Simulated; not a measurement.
Reactions of CH6Cl2O2Si2, SMILES `CO[SiH](Cl)[SiH](O)Cl`.

Gas-phase electronic energies from the program, PBE0-D4/def2-TZVP geometries. CCSD(T)/CBS is the MP2 limit (def2-TZVPP, def2-QZVPP) plus CCSD(T) − MP2 in def2-TZVPP, frozen cores. This one scheme is used for every species. DFT in def2-TZVPP. B3LYP here is the variant with VWN-RPA as its local correlation; programs differ in this. For Br outer-core shells are correlated without core-valence functions, which leaves a few kJ/mol of doubt a bond. Scalar relativity is left out up to krypton. One conformer a species, not always the lowest.

```csv
reaction,B3LYP-D4 (kJ/mol),ωB97X-V (kJ/mol),CCSD(T)/CBS(def2) (kJ/mol)
`CO[Si@H](Cl)[Si@H](O)Cl` + `CC=O` → `O=CC[SiH](O)Cl` + `CO[SiH2]Cl`,-11,-16,-19
`CO[Si@H](Cl)[Si@H](O)Cl` + `BN[SiH2]C` → `BN(C)[SiH2]C` + `O[Si@@H](Cl)[Si@@H](O)Cl`,-13,-14,-19
`CO[Si@H](Cl)[Si@H](O)Cl` + `C#CNCN` → `C#CN(C)CN` + `O[Si@@H](Cl)[Si@@H](O)Cl`,-29,-31,-36
`CO[Si@H](Cl)[Si@H](O)Cl` + HBr → `O[SiH](Cl)Br` + `CO[SiH2]Cl`,-102,-106,-111
```

Largest T1 diagnostic: 0.014, for `CC=O`.

Wall times of runs on species here: PBE0-D4/def2-TZVP vibrational analysis (6 runs), 3.5 s to 3.8 min each. They ran on 2 to 4 threads of various AMD EPYC and Arm Neoverse processors (where recorded). Some shared hosts; development build.
